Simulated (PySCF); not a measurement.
Members of one family of related compounds. Method used: TDDFT CAM-B3LYP/def2-SVPD, vertical, gas phase, core orbitals frozen in the response in PySCF 2.14.0, density-fitted response routines. Geometries: GFN2-xTB; one conformer of each isolated species. Triplets are in the Tamm–Dancoff approximation.

Problem. Rank by computed HOMO–LUMO gap, lowest first.
A. `CC(=O)OC1=CSC=C1`
B. `CS(=O)(=O)c1ccsc1`
C. `C=Cc1ccsc1`
D. `N#CC1=CSC=C1`

Solution. C (7.92 eV), D (8.42 eV), A (8.60 eV), B (8.76 eV).

```tsv
SMILES	gap (eV)	S1 (eV)	α (au)	LUMO (eV)	T1 (eV)	S1 mainly
C=Cc1ccsc1	7.92	5.39	90.0	0.26	3.32	H→L (76%)
N#Cc1ccsc1	8.42	5.62	77.6	-0.47	3.65	H→L (83%)
CC(=O)Oc1ccsc1	8.60	5.64	92.8	0.46	3.85	H→L (89%)
CS(=O)(=O)c1ccsc1	8.76	5.77	99.5	-0.26	3.85	H→L (84%)
```

H and L stand for HOMO and LUMO.

- `C=Cc1ccsc1`: Löwdin shares by element: HOMO carbon 53% or more, sulfur 16% (atoms not listed hold the other 31%); LUMO carbon 54% or more, sulfur 16% (atoms not listed hold the other 30%).
- `N#Cc1ccsc1`: Löwdin shares by element: HOMO carbon 61% or more, nitrogen 12% (atoms not listed hold the other 28%); LUMO carbon 52% or more, sulfur 22% (atoms not listed hold the other 26%).
- `CC(=O)Oc1ccsc1`: Löwdin shares by element: HOMO carbon 60% or more, sulfur 18% (atoms not listed hold the other 22%); LUMO carbon 44% or more, sulfur 19% (atoms not listed hold the other 36%).
- `CS(=O)(=O)c1ccsc1`: Löwdin shares by element: HOMO carbon 86% or more; LUMO carbon 55% or more, sulfur 23% or more (atoms not listed hold the other 22%).

Cost: 4 timed runs behind this (TDDFT CAM-B3LYP/def2-SVPD; inputs of 10 to 15 atoms) needed 23 to 70 s of wall time each, on one thread (processor not recorded).
